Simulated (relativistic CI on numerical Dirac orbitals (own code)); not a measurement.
**Calculated levels, Th²⁷⁺**

Method of calculation: Dirac-Coulomb-Breit CI, KLI orbitals optimised for each configuration, a model potential for QED, unscaled Slater integrals (own radial code, finite nucleus).

Configurations in the expansion (outside the closed core [Kr] 4d10): 4f¹⁴5s²5p, 4f¹⁴5s5p², 4f¹⁴5s²5d, 4f¹⁴5s5p5d, 4f¹⁴5s²5f, 4f¹³5s²5p², 4f¹⁴5s5p5f, 4f¹⁴5s²5g, 4f¹⁴5p²5d, 4f¹⁴5s5d², 4f¹⁴5s²6s, 4f¹⁴5s5p5g, 4f¹⁴5s²6p, 4f¹³5s²5p5d, 4f¹⁴5p²6s, 4f¹⁴5s5p6s, 4f¹⁴5s5d6s, 4f¹⁴5s²6d, 4f¹⁴5s5p6p, 4f¹⁴5p²5g, 4f¹⁴5p5d5f, 4f¹⁴5p³, 4f¹³5p⁴, 4f¹⁴5p5d², 4f¹⁴5d³, 4f¹⁴5d²5f, 4f¹³5p²5d², 4f¹⁴5p5f², 4f¹⁴5d5f², 4f¹⁴5f³, 4f¹³5p²5f², 4f¹⁴5p²5f, 4f¹³5p³5f, 4f¹⁴5s5d5f. Double excitations out of closed p, d and f shells are left out; levels of such configurations are missing from the list, as are those of other unlisted configurations, and high levels can miss mixing partners. These lack a partner that the ground configuration has and come out too high: 4f¹³5s²5p5d, 4f¹⁴5s²5g, 4f¹⁴5s²6s, 4f¹⁴5s²6p, 4f¹⁴5s²6d.

The lowest level is 4f¹⁴5s²5p ²P°1/2, with 100 % of that term; Hund's rules for 4f¹⁴5s²5p give ²P° with J = 1/2, in agreement.

```
No.  Configuration  Term     J  E (cm⁻¹)    %  Next component (%)               jj configuration (%)
  1      4f¹⁴5s²5p   ²P°   1/2         0  100                                            5p1/2 (100)
  2      4f¹⁴5s²5p   ²P°   3/2    486627   99                                             5p3/2 (99)
  3      5s5p²(3P)    ⁴P   1/2    502938   58               28 ²S                    5s 5p1/2^2 (98)
  4      5s5p²(3P)    ⁴P   3/2    922224   91                7 ²D                5s 5p1/2 5p3/2 (99)
  5      5s5p²(1D)    ²D   5/2    965602   57               41 ⁴P                5s 5p1/2 5p3/2 (98)
  6      5s5p²(1D)    ²D   3/2   1024323   64               30 ²P                5s 5p1/2 5p3/2 (95)
  7      5s5p²(3P)    ²P   1/2   1037224   70               27 ⁴P                5s 5p1/2 5p3/2 (97)
  8      4f¹⁴5s²5d    ²D   3/2   1321077   94      5 4f¹⁴5s5p² ²P                         5d3/2 (94)
  9      4f¹⁴5s²5d    ²D   5/2   1380930   63     26 4f¹⁴5s5p² ⁴P                         5d5/2 (63)
 10    4f¹³5p²(1S)   ²F°   7/2   1387027   36              19 ⁴F°               4f7/2^7 5p1/2^2 (99)
 11      4f¹⁴5s²5d    ²D   5/2   1466415   35     32 4f¹⁴5s5p² ⁴P                    5s 5p3/2^2 (63)
 12    4f¹³5p²(1S)   ²F°   5/2   1468618   40              30 ⁴G°       4f5/2^5 4f7/2^8 5p1/2^2 (99)
 13      5s5p²(1S)    ²S   1/2   1522800   69               15 ⁴P                    5s 5p3/2^2 (98)
 14        4f¹⁴5p³   ²P°   3/2   1532580   44              27 ²D°                         5p3/2 (94)
 15      5s5p²(3P)    ²P   3/2   1540867   63               28 ²D                    5s 5p3/2^2 (96)
 16     4f¹⁴5s5p5d   ⁴F°   3/2   1724062   79              15 ²D°                5s 5p1/2 5d3/2 (98)
 17     4f¹⁴5s5p5d   ⁴F°   5/2   1759891   50              23 ²F°                5s 5p1/2 5d3/2 (93)
 18     4f¹⁴5s5p5d   ⁴D°   1/2   1823467   61              31 ²P°                5s 5p1/2 5d3/2 (97)
 19     4f¹⁴5s5p5d   ⁴D°   3/2   1825827   38              24 ²P°                5s 5p1/2 5d3/2 (89)
 20     4f¹⁴5s5p5d   ⁴P°   5/2   1847719   24              19 ⁴D°                5s 5p1/2 5d5/2 (70)
 21    4f¹³5p²(3P)   ⁴F°   9/2   1848693   54              33 ⁴G°          4f7/2^7 5p1/2 5p3/2 (100)
 22    4f¹³5p²(3P)   ²F°   5/2   1858853   33              22 ⁴F°           4f7/2^7 5p1/2 5p3/2 (71)
 23    4f¹³5p²(3P)   ²G°   7/2   1866679   39              30 ⁴D°           4f7/2^7 5p1/2 5p3/2 (91)
 24    4f¹³5p²(1D)   ²P°   3/2   1872722   57              23 ²D°           4f7/2^7 5p1/2 5p3/2 (93)
 25    4f¹³5p²(1D)   ²H°  11/2   1873745   65              35 ⁴G°          4f7/2^7 5p1/2 5p3/2 (100)
 26    4f¹³5p²(1D)   ²D°   5/2   1879657   68              17 ⁴D°           4f7/2^7 5p1/2 5p3/2 (95)
 27     4f¹⁴5s5p5d   ⁴F°   7/2   1879660   40              23 ²F°                5s 5p1/2 5d5/2 (79)
 28    4f¹³5p²(1D)   ²F°   7/2   1888841   62              15 ⁴D°           4f7/2^7 5p1/2 5p3/2 (91)
 29    4f¹³5p²(1D)   ²G°   9/2   1893158   70              17 ⁴G°          4f7/2^7 5p1/2 5p3/2 (100)
 30     4f¹⁴5s5p5d   ²F°   5/2   1902710   38              20 ²D°                5s 5p1/2 5d5/2 (82)
 31     4f¹⁴5s5p5d   ²D°   3/2   1902794   35              23 ²P°                5s 5p1/2 5d5/2 (66)
 32    4f¹³5p²(3P)   ⁴F°   3/2   1920306   76              17 ²D°   4f5/2^5 4f7/2^8 5p1/2 5p3/2 (99)
 33    4f¹³5p²(3P)   ⁴G°   7/2   1938083   43              30 ²F°  4f5/2^5 4f7/2^8 5p1/2 5p3/2 (100)
 34    4f¹³5p²(3P)   ⁴G°   5/2   1943812   52              21 ²D°   4f5/2^5 4f7/2^8 5p1/2 5p3/2 (98)
 35    4f¹³5p²(1D)   ²P°   1/2   1948518   67              33 ⁴D°  4f5/2^5 4f7/2^8 5p1/2 5p3/2 (100)
 36    4f¹³5p²(1D)   ²H°   9/2   1952803   61              22 ²G°  4f5/2^5 4f7/2^8 5p1/2 5p3/2 (100)
 37    4f¹³5p²(1D)   ²D°   3/2   1966124   65              31 ⁴D°   4f5/2^5 4f7/2^8 5p1/2 5p3/2 (98)
 38    4f¹³5p²(1D)   ²G°   7/2   1968970   60              15 ²F°   4f5/2^5 4f7/2^8 5p1/2 5p3/2 (99)
 39    4f¹³5p²(1D)   ²F°   5/2   1972599   54              19 ⁴D°   4f5/2^5 4f7/2^8 5p1/2 5p3/2 (98)
 40        4f¹⁴5p³   ²D°   5/2   2019538   80   18 4f¹⁴5s5p5d ²F°                 5p1/2 5p3/2^2 (80)
 41        4f¹⁴5p³   ²D°   3/2   2023674   40              35 ⁴S°                 5p1/2 5p3/2^2 (74)
 42        4f¹⁴5p³   ²P°   1/2   2044127   94    5 4f¹⁴5s5p5d ²P°                 5p1/2 5p3/2^2 (94)
 43     4f¹⁴5s5p5d   ⁴D°   5/2   2251091   49              21 ⁴F°                5s 5p3/2 5d3/2 (94)
 44     4f¹⁴5s5p5d   ⁴P°   1/2   2252434   87              12 ⁴D°                5s 5p3/2 5d3/2 (98)
 45     4f¹⁴5s5p5d   ⁴D°   3/2   2252975   42              39 ⁴P°                5s 5p3/2 5d3/2 (98)
 46     4f¹⁴5s5p5d   ⁴F°   7/2   2261117   43              30 ⁴D°                5s 5p3/2 5d3/2 (80)
 47     4f¹⁴5s5p5d   ⁴F°   9/2   2288103  100                                   5s 5p3/2 5d5/2 (100)
 48     4f¹⁴5s5p5d   ²F°   5/2   2305617   42    42 4f¹⁴5s²5f ²F°                5s 5p3/2 5d3/2 (54)
 49     4f¹⁴5s5p5d   ²D°   3/2   2316454   62              26 ⁴P°                5s 5p3/2 5d3/2 (62)
 50      5p²(1S)5d    ²D   3/2   2316565   38               36 ⁴F                 5p1/2^2 5d3/2 (98)
 51     4f¹⁴5s5p5d   ²D°   5/2   2346577   44              38 ⁴P°                5s 5p3/2 5d5/2 (98)
 52      4f¹⁴5s²5f   ²F°   7/2   2349294   41   21 4f¹⁴5s5p5d ²F°                         5f7/2 (41)
 53     4f¹⁴5s5p5d   ²P°   3/2   2360164   30              30 ²D°                5s 5p3/2 5d5/2 (39)
 54     4f¹⁴5s5p5d   ²P°   1/2   2362694   73              21 ⁴D°                5s 5p3/2 5d3/2 (91)
 55    4f¹³5p²(3P)   ⁴G°  11/2   2363604   65              35 ²H°              4f7/2^7 5p3/2^2 (100)
 56    4f¹³5p²(1D)   ²G°   9/2   2364916   54              34 ⁴F°               4f7/2^7 5p3/2^2 (99)
 57    4f¹³5p²(1D)   ²F°   7/2   2366657   36   19 4f¹⁴5s5p5d ²F°               4f7/2^7 5p3/2^2 (58)
 58    4f¹³5p²(3P)   ²D°   3/2   2371492   48              21 ²P°               4f7/2^7 5p3/2^2 (79)
 59    4f¹³5p²(1D)   ²D°   5/2   2375433   48              28 ²F°               4f7/2^7 5p3/2^2 (98)
 60     4f¹⁴5s5p5d   ²F°   7/2   2383274   67   14 4f¹³5s²5p² ²F°                5s 5p3/2 5d5/2 (67)
 61    4f¹³5p²(1S)   ²F°   7/2   2420161   62              19 ²G°               4f7/2^7 5p3/2^2 (95)
 62      4f¹⁴5s²5f   ²F°   5/2   2421661   42   32 4f¹⁴5s5p5d ²D°                         5f5/2 (42)
 63      5p²(1S)5d    ²D   5/2   2433022   29               22 ⁴D                 5p1/2^2 5d5/2 (96)
 64     4f¹⁴5s5p5d   ²P°   1/2   2435804   87               5 ⁴D°                5s 5p3/2 5d5/2 (91)
 65    4f¹³5p²(1D)   ²F°   5/2   2435987   45              34 ⁴F°       4f5/2^5 4f7/2^8 5p3/2^2 (98)
 66    4f¹³5p²(3P)   ⁴D°   3/2   2442458   44              33 ²D°       4f5/2^5 4f7/2^8 5p3/2^2 (98)
 67    4f¹³5p²(3P)   ⁴D°   1/2   2445015   66              33 ²P°       4f5/2^5 4f7/2^8 5p3/2^2 (98)
 68    4f¹³5p²(3P)   ²G°   9/2   2445623   40              32 ²H°      4f5/2^5 4f7/2^8 5p3/2^2 (100)
 69    4f¹³5p²(1D)   ²G°   7/2   2449349   37              25 ²F°       4f5/2^5 4f7/2^8 5p3/2^2 (93)
 70     4f¹⁴5s5p5d   ²P°   3/2   2457846   77               7 ²D°                5s 5p3/2 5d5/2 (96)
```

Energies count from the lowest computed level; ° marks odd parity. Percentages are summed over parent terms; the parents shown are those of the largest component, closed shells are left out there. Filled j subshells are mostly left out of the jj labels.

The mean weight of the leading LS term, summed over parents, in these 70 levels is 57 %, and that of the leading jj configuration (from the same eigenvectors) 89 %, so jj coupling describes them better and the LS labels are nominal.

At this charge energies of transitions that change n are usually good to better than 1 %, and those within a shell (Δn = 0) to a few per cent.

LS names give the leading component of a level, which can be under half, so a name can repeat, a term be missing and a line seem to break the LS rules.

Time and hardware: the calculation behind this needed 6.7 s of wall time on one thread of Arm Neoverse V2. The host was shared with other jobs, which can slow a run.
